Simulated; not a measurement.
Reactions of CH₇OSbSi, SMILES `C[O][SbH][SiH3]`.

Isolated molecules relaxed with PBE0-D4/def2-TZVP; ΔE leaves out vibrations. CCSD(T)/CBS is the MP2 limit (def2-TZVPP, def2-QZVPP) plus CCSD(T) − MP2 in def2-TZVPP, frozen cores. This one scheme is used for every species, atoms too. DFT in def2-TZVPP. No spin–orbit coupling; open shells (•) take unrestricted orbitals. Spin–orbit coupling would lower the free atoms: a little for C, O, Si. Elements past krypton have def2 core potentials. Bonds to Ge, Sb are less sure, by a few kJ/mol each and by 10 to 20 or more in all where they break to atoms, as the def2 sets lack core-valence functions. Scalar relativity is left out up to krypton. Each species was taken in one conformer, which may not be the lowest.

```json
{"reaction": "`C[O][SbH][SiH3]` + H–F → `[F][SbH][SiH3]` + CH₃OH", "CCSD(T)/CBS(def2) (eV)": "-0.26"}
{"reaction": "`C[O][SbH][SiH3]` + NH₃ → `[NH2][SbH][SiH3]` + CH₃OH", "CCSD(T)/CBS(def2) (eV)": "0.22"}
{"reaction": "`C[O][SbH][SiH3]` + H–F → `C[O][SbH][F]` + SiH₄", "CCSD(T)/CBS(def2) (eV)": "-0.42"}
{"reaction": "`C[O][SbH][SiH3]` → `[CH2]` (triplet) + `[OH][SbH][SiH3]`", "CCSD(T)/CBS(def2) (eV)": "3.94"}
{"reaction": "`C[O][SbH][SiH3]` + HCl → `[SiH3][SbH][Cl]` + CH₃OH", "CCSD(T)/CBS(def2) (eV)": "-0.71"}
{"reaction": "`C[O][SbH][SiH3]` → C• + 7 H• + O• + Sb• + Si•", "CCSD(T)/CBS(def2) (eV)": "?"}
{"reaction": "`C[O][SbH][SiH3]` + `[BH2][GeH2][Cl]` → `C[BH][GeH2][Cl]` + `[OH][SbH][SiH3]`", "CCSD(T)/CBS(def2) (eV)": "?"}
{"reaction": "`C[O][SbH][SiH3]` + `CCO` → `CC[O][SbH][O]C` + SiH₄", "CCSD(T)/CBS(def2) (eV)": "-0.15"}
{"reaction": "`C[O][SbH][SiH3]` + H₂ → `[SiH3][SbH2]` + CH₃OH", "CCSD(T)/CBS(def2) (eV)": "-0.29"}
{"reaction": "`C[O][SbH][SiH3]` + `CCO` → `CC[O][SbH][SiH3]` + CH₃OH", "CCSD(T)/CBS(def2) (eV)": "?"}
```

Task: Fill in the missing values. (Estimate.)

Result: The calculation gave: `C[O][SbH][SiH3]` → C• + 7 H• + O• + Sb• + Si•: +35.35 eV; `C[O][SbH][SiH3]` + `[BH2][GeH2][Cl]` → `C[BH][GeH2][Cl]` + `[OH][SbH][SiH3]`: -1.19 eV; `C[O][SbH][SiH3]` + `CCO` → `CC[O][SbH][SiH3]` + CH₃OH: -0.04 eV.

Largest T1 diagnostic: 0.015, for `C[O][SbH][F]`.

Wall-clock times of runs on species here (2 to 15 atoms): PBE0-D4/def2-TZVPP single point (19 runs), 0.05 to 8 s each on 2 to 4 threads, plus one NVIDIA H100 GPU for 2 of the runs; PBE0-D4/def2-TZVP relaxation (19 runs), 0.15 s to 2 min each on 2 to 4 threads, plus one NVIDIA H100 GPU for 2 of the runs; MP2/def2-QZVPP single point (11 runs), 4.2 to 40 s each on 2 to 4 threads, plus one NVIDIA H100 GPU for 2 of the runs; PBE0-D4/def2-TZVP vibrational analysis (16 runs), 0.15 s to 4.4 min each on 2 to 4 threads. They ran on various AMD EPYC, Arm Neoverse and Intel Xeon processors (where recorded). Some hosts and some GPUs were shared with other jobs. The program was a development build.
